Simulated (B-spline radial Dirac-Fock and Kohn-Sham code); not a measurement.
# Ds⁵⁺: photoemission with 4000 eV photons

System: the Ds⁵⁺ ion in the configuration [Rn] 5f14 6d5 (predicted ground configuration).

Model: Dirac-Hartree-Slater photoionisation with all multipoles and Dirac-Fock thresholds. Program: an atomic code on a B-spline grid. The asymmetry parameter β is from the dipole term alone. Kinetic energies are from the vacuum level. Open shells are spread statistically over j, without multiplet splitting.

The last column is dσ/dΩ = σ/(4π) · [1 − (β/2) P₂(cos θ)] at θ = 0° from the beam of unpolarised light.

```
subshell  electrons  binding (eV)  kinetic (eV)  σ (kb)     β  dσ/dΩ (kb/sr)
      4s          2        2900.8        1099.2    7.73  0.86          0.349
   4p1/2          2        2657.9        1342.1    6.78  0.97          0.278
   4p3/2          4        1991.7        2008.3    35.5  1.11           1.27
   4d3/2          4        1616.9        2383.1    47.6  1.00           1.90
   4d5/2          6        1507.0        2493.0    66.8  1.29           1.88
   4f5/2          6        1013.6        2986.4    46.0  1.08           1.69
   4f7/2          8         982.4        3017.6    56.3  1.07           2.09
      5s          2         796.1        3203.9    2.92  1.12          0.102
   5p1/2          2         688.1        3311.9    2.75  1.46         0.0589
   5p3/2          4         503.4        3496.6    10.5  1.35          0.274
   5d3/2          4         344.8        3655.2    11.4  1.23          0.350
   5d5/2          6         317.9        3682.1    15.6  1.43          0.351
   5f5/2          6         129.5        3870.5    7.50  1.15          0.254
   5f7/2          8         124.3        3875.7    9.09  1.13          0.315
      6s          2         193.6        3806.4   0.751  1.18         0.0245
   6p1/2          2         153.7        3846.3   0.658  1.53         0.0122
   6p3/2          4         114.4        3885.6    2.10  1.39         0.0508
   6d3/2          2         68.27        3931.7   0.809  1.27         0.0237
   6d5/2          3         65.11        3934.9    1.09  1.46         0.0232
```

Branching ratios of the spin-orbit partners (statistical value in brackets): 4p 5.24 (2.00), 4d 1.40 (1.50), 4f 1.23 (1.33), 5p 3.83 (2.00), 5d 1.37 (1.50), 5f 1.21 (1.33), 6p 3.19 (2.00), 6d 1.34 (1.50).

Values without a named source are computed, but for edge energies of neutral atoms, which are taken from tables.
